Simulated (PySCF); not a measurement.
Members of one series of related molecules.

All values: PBE0/def2-SVPD (PySCF) at PBE0-D3(BJ)/def2-SVP geometries, gas phase, one conformer each. Core orbitals are frozen in the response; Δα² is half the sum of the squared differences of the principal polarisabilities. Atoms past krypton carry effective core potentials.

Question: Rank by HOMO energy, highest first.
A. HfCpH3, `[H][Hf+]1234([H])([H])<-[cH]5[cH]->1[cH]->2[cH-]->3[cH]->45`
B. HfCpCl3, `[Cl][Hf+]1234([Cl])([Cl])<-[cH]5[cH]->1[cH]->2[cH-]->3[cH]->45`
C. HfCpI3, `[I][Hf+]1234([I])([I])<-[cH]5[cH]->1[cH]->2[cH-]->3[cH]->45`

Answer: C (-7.27 eV), A (-7.65 eV), B (-8.08 eV).

Question: Rank by mean static polarisability, highest first.
A. HfCpF3 (`[F][Hf+]1234([F])([F])<-[cH]5[cH]->1[cH]->2[cH-]->3[cH]->45`)
B. HfCpH3 (`[H][Hf+]1234([H])([H])<-[cH]5[cH]->1[cH]->2[cH-]->3[cH]->45`)
C. HfCpCl3 (`[Cl][Hf+]1234([Cl])([Cl])<-[cH]5[cH]->1[cH]->2[cH-]->3[cH]->45`)
D. HfCpI3 (`[I][Hf+]1234([I])([I])<-[cH]5[cH]->1[cH]->2[cH-]->3[cH]->45`)

Answer: D (29.63 Å³), C (19.07 Å³), B (14.26 Å³), A (12.39 Å³).

All values together:

```csv
SMILES,change,formula,μ (D),HOMO (eV),LUMO (eV),α (Å³),Δα (Å³),electrons,α per electron (Å³),ΔSCF removal energy (eV)
[Cl][Hf+]1234([Cl])([Cl])<-[cH]5[cH]->1[cH]->2[cH-]->3[cH]->45,parent,C5H5Cl3Hf,4.23,-8.08,-1.86,19.07,0.19,158,0.121,–
[H][Hf+]1234([H])([H])<-[cH]5[cH]->1[cH]->2[cH-]->3[cH]->45,ligand (all three): Cl to H,C5H8Hf,1.85,-7.65,-1.55,14.26,0.47,110,0.130,9.49
[F][Hf+]1234([F])([F])<-[cH]5[cH]->1[cH]->2[cH-]->3[cH]->45,ligand (all three): Cl to F,C5H5F3Hf,3.48,-8.01,-0.83,12.39,0.20,134,0.092,9.88
[I][Hf+]1234([I])([I])<-[cH]5[cH]->1[cH]->2[cH-]->3[cH]->45,ligand (all three): Cl to I,C5H5HfI3,3.97,-7.27,-2.33,29.63,3.08,266,0.111,–
```

Conformers: `[Cl][Hf+]1234([Cl])([Cl])<-[cH]5[cH]->1[cH]->2[cH-]->3[cH]->45` (singlet state); `[H][Hf+]1234([H])([H])<-[cH]5[cH]->1[cH]->2[cH-]->3[cH]->45` (singlet state); `[F][Hf+]1234([F])([F])<-[cH]5[cH]->1[cH]->2[cH-]->3[cH]->45` (singlet state); `[I][Hf+]1234([I])([I])<-[cH]5[cH]->1[cH]->2[cH-]->3[cH]->45` (singlet state).

A dash marks a removal energy that wasn't run or isn't settled.

Q: Give the shifts from the parent, `[Cl][Hf+]1234([Cl])([Cl])<-[cH]5[cH]->1[cH]->2[cH-]->3[cH]->45`.

A: 
| SMILES | change in μ (D) | change in HOMO (eV) | change in LUMO (eV) | change in mean α (Å³) |
| --- | --- | --- | --- | --- |
| [H][Hf+]1234([H])([H])<-[cH]5[cH]->1[cH]->2[cH-]->3[cH]->45 | -2.38 | +0.43 | +0.31 | -4.81 |
| [F][Hf+]1234([F])([F])<-[cH]5[cH]->1[cH]->2[cH-]->3[cH]->45 | -0.75 | +0.07 | +1.03 | -6.68 |
| [I][Hf+]1234([I])([I])<-[cH]5[cH]->1[cH]->2[cH-]->3[cH]->45 | -0.26 | +0.81 | -0.47 | +10.56 |

Run times: 4 timed runs behind this (TDDFT PBE0/def2-SVPD; inputs of 14 atoms) took 2.9 to 15 min of wall time each, on one thread of Arm Neoverse V1 or Intel Xeon at 2.5 GHz. The hosts were shared with other jobs.
